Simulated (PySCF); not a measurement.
# Atomic charges against the basis set

Compound: C₂H₇NOSi.
Cartesian coordinates in Å at the PBE0-D3(BJ)/def2-SVP level; atoms count from 1:
```xyz
12
C2H7NOSi angstrom
C      2.3273   -0.7024   -0.8369
N      1.2229   -0.8241   -0.2405
Si     0.3919    0.4531    0.6267
O     -1.1462    0.5838    0.0319
C     -2.0790   -0.4642    0.0215
H      2.9222    0.2370   -0.8821
H      2.7775   -1.5604   -1.3722
H      1.0239    1.7926    0.4380
H      0.3849    0.0515    2.0653
H     -2.9637   -0.1422   -0.5482
H     -1.6703   -1.3728   -0.4533
H     -2.4079   -0.7272    1.0437
```

PBE0 throughout (PySCF), one geometry, spherical d and f functions. One conformer (not necessarily the lowest) at the PBE0-D3(BJ)/def2-SVP geometry, without solvent, vibrations or thermal averaging. The first 7 of 9 kinds of atom are listed.

Mulliken charges (e):

```tsv
basis	functions	C1	N2	Si3	O4	C5	H6	H7
STO-3G	36	-0.051	-0.402	+0.827	-0.369	-0.134	+0.058	+0.078
6-31G	63	-0.114	-0.555	+1.033	-0.725	-0.207	+0.142	+0.172
pcSseg-0	63	-0.097	-0.823	+1.200	-0.853	-0.295	+0.198	+0.227
6-31G*	88	-0.146	-0.418	+0.747	-0.565	-0.260	+0.151	+0.170
def2-SVP	109	+0.045	-0.363	+0.683	-0.505	+0.131	+0.043	+0.060
cc-pVDZ	109	+0.067	-0.308	+0.548	-0.424	+0.079	+0.035	+0.051
pcSseg-1	127	+0.025	-0.556	+0.915	-0.636	-0.025	+0.100	+0.125
aug-cc-pVDZ	182	+0.660	-0.449	+0.393	-0.867	+0.927	-0.210	-0.266
6-311+G(2d,p)	185	-0.161	-0.457	+0.979	-0.572	-0.313	+0.111	+0.123
def2-TZVP	203	-0.111	-0.274	+0.450	-0.351	-0.214	+0.101	+0.122
cc-pVTZ	252	-0.048	-0.245	+0.404	-0.313	-0.095	+0.068	+0.101
IGLO-III	254	+0.001	-0.553	+1.131	-0.487	-0.275	+0.072	+0.112
```

IAO charges (e):

```csv
basis,functions,C1,N2,Si3,O4,C5,H6,H7
STO-3G,36,-0.141,-0.427,+0.947,-0.457,-0.263,+0.092,+0.123
6-31G,63,-0.100,-0.494,+0.938,-0.588,-0.236,+0.110,+0.152
pcSseg-0,63,-0.083,-0.500,+0.959,-0.589,-0.217,+0.103,+0.142
6-31G*,88,-0.066,-0.533,+1.076,-0.625,-0.196,+0.103,+0.137
def2-SVP,109,-0.061,-0.523,+1.079,-0.620,-0.186,+0.098,+0.132
cc-pVDZ,109,-0.068,-0.522,+1.064,-0.620,-0.194,+0.101,+0.136
pcSseg-1,127,-0.066,-0.536,+1.089,-0.631,-0.195,+0.101,+0.139
aug-cc-pVDZ,182,-0.070,-0.534,+1.072,-0.633,-0.203,+0.105,+0.141
"6-311+G(2d,p)",185,-0.069,-0.545,+1.108,-0.643,-0.206,+0.106,+0.142
def2-TZVP,203,-0.068,-0.546,+1.120,-0.644,-0.203,+0.106,+0.140
cc-pVTZ,252,-0.070,-0.540,+1.106,-0.639,-0.205,+0.106,+0.140
IGLO-III,254,-0.070,-0.546,+1.117,-0.645,-0.206,+0.106,+0.141
```

Hirshfeld charges (e):

```
        basis  functions      C1      N2     Si3      O4      C5      H6      H7
       STO-3G         36  +0.026  -0.259  +0.523  -0.233  +0.038  +0.008  +0.022
        6-31G         63  +0.036  -0.259  +0.423  -0.267  -0.013  +0.042  +0.053
     pcSseg-0         63  +0.030  -0.239  +0.444  -0.245  -0.022  +0.035  +0.047
       6-31G*         88  +0.040  -0.244  +0.391  -0.236  -0.013  +0.043  +0.050
     def2-SVP        109  +0.033  -0.229  +0.410  -0.221  -0.032  +0.040  +0.047
      cc-pVDZ        109  +0.032  -0.225  +0.404  -0.216  -0.031  +0.038  +0.048
     pcSseg-1        127  +0.033  -0.239  +0.418  -0.233  -0.033  +0.043  +0.051
  aug-cc-pVDZ        182  +0.026  -0.243  +0.426  -0.239  -0.042  +0.046  +0.053
6-311+G(2d,p)        185  +0.030  -0.247  +0.425  -0.241  -0.035  +0.045  +0.052
    def2-TZVP        203  +0.030  -0.240  +0.416  -0.233  -0.037  +0.045  +0.052
      cc-pVTZ        252  +0.029  -0.236  +0.414  -0.228  -0.039  +0.043  +0.052
     IGLO-III        254  +0.025  -0.239  +0.417  -0.232  -0.043  +0.044  +0.052
```

ESP-fitted charges (e):

| basis | functions | C1 | N2 | Si3 | O4 | C5 | H6 | H7 |
| --- | --- | --- | --- | --- | --- | --- | --- | --- |
| STO-3G | 36 | +0.163 | -0.461 | +0.756 | -0.330 | -0.072 | +0.013 | +0.003 |
| 6-31G | 63 | +0.318 | -0.647 | +0.873 | -0.581 | +0.145 | +0.013 | +0.023 |
| pcSseg-0 | 63 | +0.296 | -0.679 | +1.025 | -0.577 | +0.058 | +0.021 | +0.036 |
| 6-31G* | 88 | +0.215 | -0.506 | +0.638 | -0.395 | +0.005 | +0.033 | +0.041 |
| def2-SVP | 109 | +0.253 | -0.516 | +0.677 | -0.408 | +0.070 | +0.017 | +0.026 |
| cc-pVDZ | 109 | +0.206 | -0.464 | +0.586 | -0.366 | +0.026 | +0.025 | +0.040 |
| pcSseg-1 | 127 | +0.267 | -0.574 | +0.758 | -0.447 | +0.066 | +0.021 | +0.036 |
| aug-cc-pVDZ | 182 | +0.204 | -0.481 | +0.586 | -0.350 | -0.021 | +0.035 | +0.046 |
| 6-311+G(2d,p) | 185 | +0.196 | -0.488 | +0.586 | -0.359 | -0.034 | +0.042 | +0.051 |
| def2-TZVP | 203 | +0.196 | -0.476 | +0.585 | -0.346 | -0.029 | +0.038 | +0.047 |
| cc-pVTZ | 252 | +0.192 | -0.472 | +0.594 | -0.343 | -0.033 | +0.036 | +0.049 |
| IGLO-III | 254 | +0.201 | -0.479 | +0.580 | -0.350 | -0.019 | +0.037 | +0.047 |

Problem. Which scheme is steadiest as the basis changes?

Solution. Largest range over the bases for any column: Hirshfeld 0.13 e, IAO 0.19 e, ESP-fitted 0.45 e, Mulliken 1.24 e. Hirshfeld charges move least and Mulliken charges most, counted in e. Without the minimal STO-3G basis the ranges are Hirshfeld 0.05, IAO 0.18, ESP-fitted 0.45, Mulliken 1.24 e.

Problem. How much do the charges still move between the two largest bases, cc-pVTZ and IGLO-III?

Solution. At most, over all atoms: Mulliken 0.727 e, IAO 0.012 e, Hirshfeld 0.005 e, ESP-fitted 0.015 e.

Problem. What do the same runs give for the total energy, the frontier levels and the dipole moment?

Solution. 
| basis | energy (Eh) | HOMO (eV) | LUMO (eV) | μ (D) |
| --- | --- | --- | --- | --- |
| STO-3G | -493.4623 | -3.86 | 2.81 | 0.80 |
| 6-31G | -499.3895 | -6.88 | -0.80 | 1.35 |
| pcSseg-0 | -498.6881 | -6.95 | -0.90 | 1.24 |
| 6-31G* | -499.5125 | -6.98 | -0.67 | 0.98 |
| def2-SVP | -499.2880 | -7.06 | -0.86 | 0.98 |
| cc-pVDZ | -499.5375 | -6.99 | -0.77 | 0.97 |
| pcSseg-1 | -499.5041 | -7.16 | -0.98 | 1.07 |
| aug-cc-pVDZ | -499.5564 | -7.18 | -1.11 | 1.06 |
| 6-311+G(2d,p) | -499.6145 | -7.23 | -1.13 | 1.08 |
| def2-TZVP | -499.6373 | -7.18 | -1.05 | 1.03 |
| cc-pVTZ | -499.6294 | -7.15 | -0.98 | 1.02 |
| IGLO-III | -499.6413 | -7.21 | -1.10 | 1.04 |

The dipole is fixed by the density alone, so its range of 0.55 D shows that the density itself changes with the basis, not only its division among atoms.

Cost: 11 timed runs behind this (inputs of 12 atoms) took 2.7 to 27 s of wall time each (median 10 s), on one thread (processor not recorded). Of these: PBE0/STO-3G NMR shielding, 2.7 s; PBE0/6-31G NMR shielding, 5.4 s; PBE0/def2-SVP NMR shielding, 8.1 s; PBE0/aug-cc-pVDZ NMR shielding, 18 s; PBE0/def2-TZVP NMR shielding, 21 s; PBE0/IGLO-III NMR shielding, 27 s. This isn't a like-for-like benchmark.
